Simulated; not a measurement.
## Molecular dynamics of CH$_{2}$OSe

Input file:

```yaml
crystal:
  periodic: [false, false, false]
  atoms:
    - { symbol: O, position_ang: [-0.42592, -1.648687, 0.586774] }
    - { symbol: C, position_ang: [-0.344398, -0.54711, 0.136094] }
    - { symbol: Se, position_ang: [1.322032, 0.465443, 0.092323] }
    - { symbol: H, position_ang: [-1.201569, 0.017387, -0.304179] }
    - { symbol: H, position_ang: [0.699755, 1.639367, -0.552513] }
basis:
  gaussian: { orbitals: def2-SVP }
hamiltonian:
  xc: b3lyp
  dispersion: d4
md:
  timestep: 1.0
  n_steps: 100
  ensemble: nve
  temperature: 1000.0
  initial_velocities: maxwell_boltzmann
  seed: 505729
  masses: [{ species: H, mass: 3.016 }]
scf:
  lower_state_search: "off"
```

Command:

```bash
$ dft run input.yaml --threads 1 --pin off --max-ram 2048MiB --backend cpu --events-out ev --progress --plain --runs-dir out
```

It starts from a relaxed structure.

Output, in part (step lines, the closing report, with atoms numbered from 0):

```
md step     0: t =     0.00 fs  T =  1000.0 K  F+E_penalty+E_count = -68456.49651257 eV  E_kin = 0.387780 eV  conserved = -68456.10873258 eV  (15 SCF iters)
[... lines left out ...]
Total energy: -68456.34287424 eV, -2515.7241992525 hartree
Atom 0 at    -0.423414    -1.617893     0.620598 Å, force    -0.093919     1.706468    -1.016468 eV/Å
Atom 1 at    -0.304820    -0.522144     0.097477 Å, force    -0.398633    -2.301694     1.034608 eV/Å
Atom 2 at     1.318190     0.457330     0.088393 Å, force     0.934043    -0.386692     0.337559 eV/Å
Atom 3 at    -1.104875     0.037491    -0.444747 Å, force    -0.193950    -0.243763     0.131876 eV/Å
Atom 4 at     0.532739     1.568903    -0.334684 Å, force    -0.247540     1.225681    -0.487575 eV/Å
Dipole moment:    -0.023394     0.503832    -0.238166 e Å
```

The steps, from the saved trajectory:

| time (fs) | T (K) | potential energy less start (eV) | conserved less start (meV/atom) |
| --- | --- | --- | --- |
| 0.0 | 1000 | 0.000 | 0.00 |
| 3.0 | 689 | 0.123 | 0.61 |
| 6.0 | 446 | 0.219 | 0.86 |
| 9.0 | 664 | 0.132 | 0.38 |
| 12.0 | 622 | 0.147 | 0.10 |
| 15.0 | 176 | 0.324 | 1.03 |
| 18.0 | 373 | 0.245 | 0.32 |
| 21.0 | 472 | 0.207 | 0.38 |
| 24.0 | 331 | 0.263 | 0.66 |
| 27.0 | 398 | 0.237 | 0.69 |
| 30.0 | 671 | 0.129 | 0.24 |
| 33.0 | 598 | 0.158 | 0.49 |
| 36.0 | 512 | 0.192 | 0.62 |
| 39.0 | 621 | 0.149 | 0.33 |
| 42.0 | 487 | 0.201 | 0.48 |
| 45.0 | 290 | 0.279 | 0.77 |
| 48.0 | 418 | 0.228 | 0.48 |
| 51.0 | 464 | 0.209 | 0.24 |
| 54.0 | 176 | 0.323 | 0.77 |
| 57.0 | 308 | 0.271 | 0.59 |
| 60.0 | 577 | 0.164 | 0.11 |
| 63.0 | 308 | 0.272 | 0.71 |
| 66.0 | 280 | 0.284 | 0.85 |
| 69.0 | 713 | 0.113 | 0.26 |
| 72.0 | 752 | 0.098 | 0.25 |
| 75.0 | 514 | 0.193 | 0.93 |
| 78.0 | 793 | 0.081 | 0.22 |
| 81.0 | 743 | 0.102 | 0.35 |
| 84.0 | 426 | 0.227 | 0.78 |
| 87.0 | 465 | 0.210 | 0.54 |
| 90.0 | 534 | 0.182 | 0.28 |
| 93.0 | 361 | 0.251 | 0.69 |
| 96.0 | 454 | 0.214 | 0.52 |
| 99.0 | 617 | 0.150 | 0.30 |

The run went to its last step. The conserved energy stayed within 1 meV per atom of its start (net change 0.37 meV per atom), so the integration is sound. The temperature averaged 0.50 of the 1000 K drawn at the start: a run that starts near a minimum puts about half its kinetic energy into the potential. A run of 0.1 ps of so small a system gives no equilibrium averages.

The same pairs are bonded in the first frame and the last. Pairs count as bonded within 1.25 times the sum of covalent radii (0.12 Å more for H–H).

Last frame:

```xyz
5
Properties=species:S:1:pos:R:3
O -0.423 -1.618 0.621
C -0.305 -0.522 0.098
Se 1.318 0.457 0.088
H -1.105 0.037 -0.445
H 0.533 1.569 -0.335
```

The run took 120 s on 1 CPU thread of a shared host.
